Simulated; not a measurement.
`[CH3][GeH]([F])[F]` + tert-butylamine → `[CH3][GeH]([F])[NH]C(C)(C)C` + H–F  (ligand exchange at a Ge–F bond)

Isolated molecules relaxed with PBE0-D4/def2-TZVP; ΔE leaves out vibrations. CBS: MP2 limit from def2 TZ/QZ plus the TZ coupled-cluster correction, frozen cores. This one scheme is used for every species. DFT in def2-TZVPP. For Ge outer-core shells are correlated without core-valence functions, which leaves a few kJ/mol of doubt a bond. Scalar relativity is left out up to krypton. Each species was taken in one conformer, which may not be the lowest.

```
                      species  r2SCAN0-D4 energy (Eh)
         `[CH3][GeH]([F])[F]`             -2317.23594
                  `CC(C)(C)N`              -213.74099
`[CH3][GeH]([F])[NH]C(C)(C)C`             -2430.52147
                          H–F              -100.43391
```

Task: Work out ΔE.

Result: ΔE = (-2430.52147) + (-100.43391) − (-2317.23594) − (-213.74099) = 0.02155 Eh = +56.6 kJ/mol. CCSD(T)/CBS gives +44.2 kJ/mol.

Largest T1 diagnostic among the species: 0.012.

The D4 term adds −18.4 kJ/mol with B3LYP and −10.9 kJ/mol with PBE0; it sums over pairs of atoms, weighted by their polarisabilities, and B3LYP, whose exchange is more repulsive, gets the larger term. From BLYP to BHLYP (50 % exact exchange), in def2-TZVPP and without D4, ΔE moves by −6.1 kJ/mol. At CCSD(T), def2-SVP lies +9.7 kJ/mol from the extrapolated value and def2-TZVPP +2.2 kJ/mol.

B3LYP here is the variant with VWN-RPA as its local correlation; programs differ in this.

Wall-clock times of runs on species here (2 to 22 atoms): PBE0-D4/def2-TZVPP single point (4 runs), 0.15 to 6.5 s each on 2 to 6 threads, plus one NVIDIA H100 GPU for one of the runs; PBE0-D4/def2-TZVP vibrational analysis (3 runs), 1.2 s to 5.1 min each on 2 to 4 threads. The processor wasn't recorded. Some GPUs were shared, and the program was a development build.
